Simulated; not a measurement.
Fr3+, 84 electrons, occupied as [Hg] 6p4.

All-electron calculation, non-relativistic Kohn-Sham, TPSS, spin-polarised, spherical densities, point nucleus; open shells are filled with parallel spins first (spin-orbit coupling, left out, can overturn this in heavy ions); meta-GGA in the generalised Kohn-Sham scheme; relativity is left out, which matters for an element this heavy. Program: a radial shooting solver on a logarithmic mesh with Libxc functionals.

Energy parts (eV):
total: -611635.84
kinetic: 611505.97
electron-nucleus: -1450500.61
Hartree: 238160.17
exchange-correlation: -10801.37

Orbitals (lengths in bohr, moments of r in powers of bohr; <r^-3> diverges for s and p1/2; r(90%) holds 90 % of the orbital's charge):
\begin{tabular}{lrrrrrr}
orbital & occ. & eigenvalue (eV) & <r> & r(90%) & <1/r> & <r^-3> \\ \hline
1s up & 1 & -89476.05 & 0.01738 & 0.0309 & 86.46 & - \\
1s down & 1 & -89476.00 & 0.01738 & 0.0309 & 86.46 & - \\
2s up & 1 & -15326.75 & 0.07293 & 0.112 & 20.45 & - \\
2s down & 1 & -15326.73 & 0.07293 & 0.112 & 20.45 & - \\
2p up & 3 & -14792.48 & 0.06156 & 0.0992 & 20.48 & 23600 \\
2p down & 3 & -14792.44 & 0.06156 & 0.0992 & 20.48 & 23600 \\
3s up & 1 & -3785.815 & 0.1824 & 0.266 & 8.006 & - \\
3s down & 1 & -3785.787 & 0.1824 & 0.266 & 8.006 & - \\
3p up & 3 & -3528.673 & 0.1733 & 0.258 & 7.964 & 5269 \\
3p down & 3 & -3528.633 & 0.1733 & 0.258 & 7.964 & 5269 \\
3d up & 5 & -3050.216 & 0.1506 & 0.232 & 7.906 & 951.6 \\
3d down & 5 & -3050.176 & 0.1506 & 0.232 & 7.906 & 951.6 \\
4s up & 1 & -925.2259 & 0.3937 & 0.561 & 3.577 & - \\
4s down & 1 & -925.1798 & 0.3937 & 0.561 & 3.577 & - \\
4p up & 3 & -809.1725 & 0.3947 & 0.569 & 3.495 & 1313 \\
4p down & 3 & -809.1177 & 0.3947 & 0.569 & 3.495 & 1313 \\
4d up & 5 & -594.3813 & 0.3944 & 0.583 & 3.332 & 215.0 \\
4d down & 5 & -594.3166 & 0.3944 & 0.583 & 3.332 & 215.0 \\
4f up & 7 & -300.2768 & 0.3897 & 0.607 & 3.064 & 52.60 \\
4f down & 7 & -300.2009 & 0.3897 & 0.607 & 3.064 & 52.61 \\
5s up & 1 & -205.2009 & 0.8399 & 1.19 & 1.597 & - \\
5s down & 1 & -205.0312 & 0.8400 & 1.19 & 1.597 & - \\
5p up & 3 & -163.0054 & 0.8850 & 1.26 & 1.503 & 280.3 \\
5p down & 3 & -162.8344 & 0.8847 & 1.26 & 1.503 & 280.2 \\
5d up & 5 & -91.2636 & 1.019 & 1.49 & 1.285 & 36.03 \\
5d down & 5 & -90.9973 & 1.016 & 1.49 & 1.288 & 36.17 \\
6s up & 1 & -48.2495 & 1.910 & 2.70 & 0.6677 & - \\
6s down & 1 & -46.5239 & 1.905 & 2.70 & 0.6720 & - \\
6p up & 3 & -37.0663 & 2.128 & 3.02 & 0.5951 & 43.83 \\
6p down & 1 & -35.3238 & 2.139 & 3.05 & 0.5940 & 43.94 \\
5f up & 0 & -19.9689 & 1.853 & 2.99 & 0.7113 & 2.743 \\
5f down & 0 & -18.9037 & 1.839 & 3.00 & 0.7214 & 2.865 \\
7s up & 0 & -17.3400 & 4.012 & 5.58 & 0.3159 & - \\
7s down & 0 & -16.8484 & 4.055 & 5.65 & 0.3122 & - \\
\end{tabular}

The highest occupied level is 6p down at -35.324 eV. Virial ratio -V/T = 2.00021. Summed over all electrons, <r^2> = 53.24 bohr^2, which gives a Langevin (diamagnetic) susceptibility term of -42.2 x 10^-6 cm^3/mol.

Time and hardware: the calculation behind this took 0.27 s (wall time) on one thread (processor not recorded).
